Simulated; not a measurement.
Reactions of `CN=C(C)S`.

Program: an electronic-structure code. Geometries: PBE0-D4/def2-TZVP. ΔE: electronic, gas phase. CCSD(T)/CBS is the MP2 limit (def2-TZVPP, def2-QZVPP) plus CCSD(T) − MP2 in def2-TZVPP, frozen cores. This one scheme is used for every species, atoms too. Double bonds are as drawn, so ΔE can hold a change between cis and trans. DFT in def2-TZVPP. No spin–orbit coupling; open shells (•) take unrestricted orbitals. Spin–orbit coupling would lower the free atoms: a little for C, S. One conformer a species, not always the lowest.

```
                                               reaction  B2PLYP (eV)  MP2/CBS(def2) (eV)
                    `C/N=C(\C)S` + H₂ → `C/C=N/C` + H₂S        -0.61               -0.44
    `C/N=C(\C)S` + `B[SiH2]O` → `B[SiH2]OC` + `CC(=N)S`         0.20                0.30
           `C/N=C(\C)S` → `[CH2]` (triplet) + `C/N=C/S`         4.55                4.84
                   `C/N=C(\C)S` → 3 C• + 7 H• + N• + S•        46.90               47.96
                              `C/N=C(\C)S` → `CNC(C)=S`        -0.51               -0.52
                    `C/N=C(\C)S` + H₂ → `C/N=C/S` + CH₄        -0.63               -0.47
        `C/N=C(\C)S` + `NC(O)O` → `CNC(O)O` + `C/N=C/S`         0.51                0.60
`C/N=C(\C)S` + `C[O][AlH2]` → `CC[O][AlH2]` + `C/N=C/S`         0.00                0.06
      `C/N=C(\C)S` + `C#CNCN` → `C#CN(C)CN` + `CC(=N)S`        -0.12               -0.15
                                `C/N=C(\C)S` → `CNCC=S`         0.58                0.57
```

Question: Give the CCSD(T)/CBS values in the same order. (Estimate.)

Answer: the program gave: -0.56, 0.23, 4.68, 47.28, -0.48, -0.54, 0.54, 0.02, -0.15, 0.53 eV.

Largest T1 diagnostic: 0.015, for `CNC(C)=S`.

Wall times of runs on species here (2 to 14 atoms): PBE0-D4/def2-TZVPP single point (18 runs), 0.05 to 3.9 s each; PBE0-D4/def2-TZVP relaxation (18 runs), 0.15 to 45 s each; MP2/def2-QZVPP single point (14 runs), 4.7 to 36 s each; CCSD(T)/def2-TZVPP single point (18 runs), 0.1 s to 16 min each. They ran on 2 to 4 threads of various AMD EPYC, Arm Neoverse and Intel Xeon processors (where recorded). Some hosts were shared with other jobs. The program was a development build.
